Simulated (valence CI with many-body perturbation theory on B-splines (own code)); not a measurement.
Energy levels of Es84+

Calculated by relativistic CI+MBPT: five valence electrons over a frozen Dirac-Fock core [Ne], radial functions for each j: 9 s, 9 p, 8 d, 6 f, 3 g, 1 h, with the one-electron correlation potential Σ1, the two-electron term Σ2, the three-electron term Σ3, Breit, model QED; selected CI, second order for the rest (own B-spline code, finite nucleus).

The last digits are not significant, and no measured levels were compared; by estimate large intervals hold to a few tenths of a per cent, small ones and those within an open d or f shell to about a per cent. Among the levels kept, up to 620 cm⁻¹ of a level comes from second order outside the variational space, and about a tenth of that is noise between levels of different J, which matters for small intervals.

Levels 46 to 53 of 53, with energies above the lowest level, (3s^2 3p1/2^2 3p3/2) J=3/2. "Leading %" is the weight of the configuration and term that name the level; weights of strongly mixed levels are sums over their largest components and can fall short. In the jj column 3d3/2^4 stands for four electrons in 3d with j = 3/2. Lifetimes count E1, E2, E3, M1 and M2 decay at the calculated energies, and are blank where another channel may lead or the interval is too uncertain; long ones can be off by a factor of two.

```json
{"No.": "46", "Configuration": "3s²3p3d²", "Term": "⁴G°", "J": "5/2", "E (× 10³ cm⁻¹)": "20180", "Leading %": "14", "Second component": "13 % 3s²3p3d² ²F°", "Leading jj": "3s^2 3p1/2 3d3/2 3d5/2 (66 %)", "Lifetime": "198 fs"}
{"No.": "47", "Configuration": "3s3p²3d²", "Term": "⁴P", "J": "1/2", "E (× 10³ cm⁻¹)": "20203", "Leading %": "42", "Second component": "17 % 3s3p²3d² ⁶D", "Leading jj": "3s 3p1/2^2 3d3/2^2 (99 %)", "Lifetime": "5.13 ps"}
{"No.": "48", "Configuration": "3s²3p3d²", "Term": "⁴D°", "J": "3/2", "E (× 10³ cm⁻¹)": "20219", "Leading %": "42", "Second component": "18 % 3s²3p3d² ²D°", "Leading jj": "3s^2 3p1/2 3d3/2 3d5/2 (96 %)", "Lifetime": "403 fs"}
{"No.": "49", "Configuration": "3s²3p3d²", "Term": "²H°", "J": "9/2", "E (× 10³ cm⁻¹)": "20252", "Leading %": "56", "Second component": "31 % 3s²3p3d² ²G°", "Leading jj": "3s^2 3p1/2 3d3/2 3d5/2 (99 %)", "Lifetime": "686 fs"}
{"No.": "50", "Configuration": "3s²3p3d²", "Term": "⁴P°", "J": "1/2", "E (× 10³ cm⁻¹)": "20262", "Leading %": "44", "Second component": "26 % 3s²3p3d² ⁴D°", "Leading jj": "3s^2 3p1/2 3d3/2 3d5/2 (91 %)", "Lifetime": "547 fs"}
{"No.": "51", "Configuration": "3s²3p3d²", "Term": "⁴D°", "J": "5/2", "E (× 10³ cm⁻¹)": "20741", "Leading %": "13", "Second component": "13 % 3s²3p3d² ⁴F°", "Leading jj": "3s^2 3p1/2 3d3/2 3d5/2 (70 %)", "Lifetime": "12.5 fs"}
{"No.": "52", "Configuration": "3s²3p3d²", "Term": "²F°", "J": "7/2", "E (× 10³ cm⁻¹)": "20758", "Leading %": "41", "Second component": "24 % 3s²3p3d² ²G°", "Leading jj": "3s^2 3p1/2 3d3/2 3d5/2 (81 %)", "Lifetime": "14.7 fs"}
{"No.": "53", "Configuration": "3s²3p3d²", "Term": "²P°", "J": "3/2", "E (× 10³ cm⁻¹)": "20845", "Leading %": "22", "Second component": "17 % 3s²3p3d² ⁴D°", "Leading jj": "3s^2 3p1/2 3d3/2 3d5/2 (76 %)", "Lifetime": "12.5 fs"}
```

The calculation behind this took 2.6 min of wall time on one thread of Arm Neoverse V2. The host was shared with other jobs.
